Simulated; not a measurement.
```yaml
crystal:
  periodic: [false, false, false]
  atoms:
    - {symbol: O, position_ang: [0.509722, -2.838111, 0.342536]}
    - {symbol: C, position_ang: [0.309427, -1.694422, 0.205920]}
    - {symbol: N, position_ang: [0.106554, -0.527675, 0.066674]}
    - {symbol: Ga, position_ang: [-0.227803, 1.257632, -0.152304]}
    - {symbol: H, position_ang: [-0.678985, 2.306795, 1.432493]}
    - {symbol: H, position_ang: [-0.678985, 2.006795, 1.132493]}
basis:
  gaussian: {orbitals: x2c-TZVPPall}
hamiltonian: {xc: {name: PBE-QIDH}}
output: {forces: true}
```

```sh
$ dft run in.yaml --threads 4 --pin off --events-out ev --progress --plain --max-ram 10444MiB
```

Shortened log:

```
Functional definition: PBE-QIDH
1062 factors; integrals over basis functions are off by at most 1.2e-3 eV
mean field evaluation 1: about -57465.1203 eV, gradient 4.5e1 eV
mean field evaluation 2: about -57465.2878 eV, gradient 4.5e1 eV
mean field evaluation 4: about -57469.0896 eV, gradient 3.6e0 eV
mean field evaluation 8: about -57469.1363 eV, gradient 6.6e-1 eV
mean field evaluation 16: about -57469.1375 eV, gradient 2.8e-4 eV
mean field -57469.13753174 eV, -2111.9518503111 hartree, gradient 7.8e-6 eV, S^2 0.000000; 0 other end points of the search recorded, 0 dependent functions left out
12 core orbitals not correlated: weight in the atoms' cores, before any rotation towards them, 1.000 or more for the frozen orbitals, at most 0.000 for the correlated occupied ones
reference -57469.13754187 eV, -2111.9518506831 hartree; 15, 15 occupied and 142, 142 virtual orbitals, 1062 factors
second order -25.09782313 eV of doubles, -0.00000000 eV of singles
Total energy: -57477.50348291 eV, -2112.2592933457 hartree
Relativity: scalar
Atom 0 at     0.509722    -2.838111     0.342536 Å, force    -0.011060     0.123723    -0.098326 eV/Å
Atom 1 at     0.309427    -1.694422     0.205920 Å, force     0.088285    -0.640860     0.254105 eV/Å
Atom 2 at     0.106554    -0.527675     0.066674 Å, force     0.024352    -0.624124     0.667305 eV/Å
Atom 3 at    -0.227803     1.257632    -0.152304 Å, force     1.240470    -0.851557    -5.425476 eV/Å
Atom 4 at    -0.678985     2.306795     1.432493 Å, force    -0.322104    28.700502    29.854375 eV/Å
Atom 5 at    -0.678985     2.006795     1.132493 Å, force    -1.019943   -26.707685   -25.251983 eV/Å
Dipole moment:    -0.200103     0.696361     0.367917 e Å
```

Question: What is wrong with this run?

Answer: One atom was put on top of another. The calculation finished and met its thresholds. The result belongs to that input, not to the molecule as meant.
